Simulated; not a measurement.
Total energies of cis-Ni(mmp)2 (C₁₀H₂₂NiO₄) from the program at PBE0-D4/def2-TZVP, gas phase (1 Eh = 27.2114 eV = 2625.5 kJ/mol). The reference geometry is relaxed at r2SCAN-D4/def2-SVP.

| state | geometry | energy (Eh) |
| --- | --- | --- |
| charge 0 singlet | reference | -2202.79855 |
| charge 1 doublet | reference | -2202.54039 |
| charge -1 doublet | reference | -2202.79161 |
| charge -1 doublet | relaxed at r2SCAN-D4/def2-SVP | -2202.83123 |
| charge 0 triplet | relaxed at r2SCAN-D4/def2-SVP | -2202.80283 |

Single mean-field runs in def2-TZVP are fitted with def2-universal-jkfit.

(1) Work out the vertical ionisation energy to the doublet.

(2) Work out the vertical electron affinity, to the doublet.

(3) Give the fundamental gap IE − EA, the Mulliken electronegativity (IE + EA)/2 and the hardness (IE − EA)/2.

(4) How much does the charge -1 doublet relax, and what is the adiabatic electron affinity?

(5) Which of the charge 0 states is lowest, and how far above it are the others?

(1) E(charge 1 doublet) − E(charge 0 singlet) = -2202.54039 − (-2202.79855) = 0.25816 Eh = 7.02 eV. For comparison, −ε of the highest occupied level is 5.61 eV at this level, 1.41 eV less.

(2) E(charge 0 singlet) − E(charge -1 doublet) = -2202.79855 − (-2202.79161) = -0.00694 Eh = -0.19 eV; negative, so the extra electron isn't bound. The basis lacks diffuse functions, which makes affinities too small.

(3) From the values in Eh: IE − EA = 0.25816 − (-0.00694) = 0.26510 Eh = 7.21 eV; (IE + EA)/2 = 3.42 eV; (IE − EA)/2 = 3.61 eV. The HOMO–LUMO gap of the same run is 4.95 eV, 2.26 eV smaller than the fundamental gap.

(4) Relaxation: -2202.79161 − (-2202.83123) = 0.03962 Eh = 1.08 eV. Adiabatic electron affinity: 0.03268 Eh = 0.89 eV, without zero-point energy. 

(5) The triplet. singlet: -2202.79855 − (-2202.80283) = 0.00428 Eh = 11.2 kJ/mol.

The restricted singlet is unstable towards broken spin symmetry in Hartree–Fock (as tested in another run); at PBE0-D4/def2-TZVP this wasn't settled. At PBE0-D4/def2-TZVP the charge 1 doublet is spin-contaminated (final ⟨S²⟩ up to 0.84, 0.75 for a pure state). At PBE0-D4/def2-TZVP the highest occupied level of the charge -1 doublet lies above zero (up to 1.19 eV). By energy differences its removal costs -0.19 eV (vertical, to the charge 0 singlet, at PBE0-D4/def2-TZVP), but a triplet of that charge lies lower, at -0.31 eV. At PBE0-D4/def2-TZVP the highest occupied level of the relaxed charge -1 doublet lies above zero (up to 0.50 eV). It is a level of β spin, whose loss leaves a triplet; that state wasn't run at this geometry and level. The electron is either unbound and held by the finite basis, or the level is raised by self-interaction error.

Run times: 5 timed runs behind this (PBE0-D4/def2-TZVP single point; inputs of 37 atoms) took 3.9 to 14 s of wall time each (median 8.5 s), on one NVIDIA H100 GPU, with 2 threads of AMD EPYC 7R13. Launch command: `dft run in.yaml --threads 2 --pin off --events-out ev --progress --plain --max-ram 22528MiB --backend cuda --devices 0, --max-vram 18GiB`. The hosts and some GPUs were shared, so the times are rough. The program was a development build.
